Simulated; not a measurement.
Reactions of CH5InSe (`[CH3][InH][SeH]`).

Program: an electronic-structure code. Geometries: PBE0-D4/def2-TZVP. ΔE: electronic, gas phase. CBS: MP2 limit from def2 TZ/QZ plus the TZ coupled-cluster correction, frozen cores. This one scheme is used for every species. Functionals use def2-TZVPP. Triplets are unrestricted, without spin–orbit coupling. def2 core potentials past Kr. For In, Se, Te outer-core shells are correlated without core-valence functions, which leaves a few kJ/mol of doubt a bond. Scalar relativity is left out up to krypton. Each species was taken in one conformer, which may not be the lowest.

```tsv
reaction	HF/CBS(def2) (kJ/mol)	PBE-D4 (kJ/mol)	r2SCAN-D4 (kJ/mol)
`[CH3][InH][SeH]` + `C#CN` → `NC#C[SeH]` + `[CH3][InH2]`	170	151	159
`[CH3][InH][SeH]` + `[SiH3][TeH]` → `[SeH][SiH2][TeH]` + `[CH3][InH2]`	76	62	66
`[CH3][InH][SeH]` + `BN=C` → `[CH3][InH2]` + `C=NB[SeH]`	78	70	72
`[CH3][InH][SeH]` + `C=C=COC` → `C=C=C[O][InH][CH3]` + `C[SeH]`	55	31	29
`[CH3][InH][SeH]` + `CC(=N)C[SiH3]` → `CC(=N)[SeH]` + `[CH3][InH][CH2][SiH3]`	157	124	130
`[CH3][InH][SeH]` + `C[SiH](O)[SiH3]` → `[CH3][InH][CH3]` + `O[SiH]([SiH3])[SeH]`	94	73	79
`[CH3][InH][SeH]` + H₂ → `[CH3][InH2]` + H₂Se	93	110	112
`[CH3][InH][SeH]` + CH₃OH → `C[O][InH][CH3]` + H₂Se	98	84	84
`[CH3][InH][SeH]` + H₂Se → `[SeH][SeH]` + `[CH3][InH2]`	128	119	128
`[CH3][InH][SeH]` → `[CH2]` (triplet) + `[SeH][InH2]`	307	467	438
```

(1) Give the CCSD(T)/CBS values in the same order. (Estimate.)

Largest T1 diagnostic: 0.016, for `BN=C`.

Results:

(1) Computed: 172, 68, 76, 24, 131, 77, 115, 85, 135, 466 kJ/mol.

Wall-clock times of runs on species here (2 to 14 atoms): PBE-D4/def2-TZVPP single point (24 runs), 0.1 to 5 s each on 2 to 4 threads, plus one NVIDIA H100 GPU for one of the runs; PBE0-D4/def2-TZVP vibrational analysis (20 runs), 0.15 s to 2.5 min each on 2 to 4 threads, plus one NVIDIA H100 GPU for one of the runs. They ran on various AMD EPYC, Arm Neoverse and Intel Xeon processors (where recorded). Some hosts and some GPUs were shared, and the program was a development build.
